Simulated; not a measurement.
Results of a calculation; reference values are marked as such.
Fractional charge and spin in the 6s shell of neptunium: the spin-up occupation runs from 0 to 1 and the spin-down occupation from 0 to 1; the fullest corner is Np3+, [Xe] 4f14 5d10 5f(up 2, down 2) 6p6 6s(up 1, down 1). Code: a radial shooting solver on a logarithmic mesh with Libxc functionals. Model: scalar-relativistic Kohn-Sham, r2SCAN, spin-polarised, spherical densities, finite nucleus; meta-GGA in the generalised Kohn-Sham scheme; Fermi nuclear charge, rms radius of each element as measured or else 0.836 A^(1/3) + 0.57 fm. Energy (eV) above the fullest corner. The planes named below are the two flat planes that join the four corners, with an edge along up + down = one added electron.

| down \ up | 0 | 0.5 | 1 |
|---|---|---|---|
| 0 | 174.987 | 125.911 | 80.168 |
| 0.5 | 125.911 | 80.577 | 38.498 |
| 1 | 80.168 | 38.498 | 0.000 |

Corners above the fullest one (they belong to Np4+ and the next ion): (up 1, down 0) 80.168 eV, (up 0, down 1) 80.168 eV, (up 0, down 0) 174.99 eV. With half an added electron in each spin the energy lies 0.409 eV from the planes, and with half an added electron in spin up alone -1.667 eV. The planes are only a guide here: the flat-plane condition holds for ground states with one frontier orbital, while this shell lies below other occupied shells, so the corners above the fullest one are inner-hole states and not the ground states of those ions.

Run times: 6 timed runs behind this needed 0.38 to 0.39 s of wall time each (median 0.39 s), on one thread (processor not recorded).
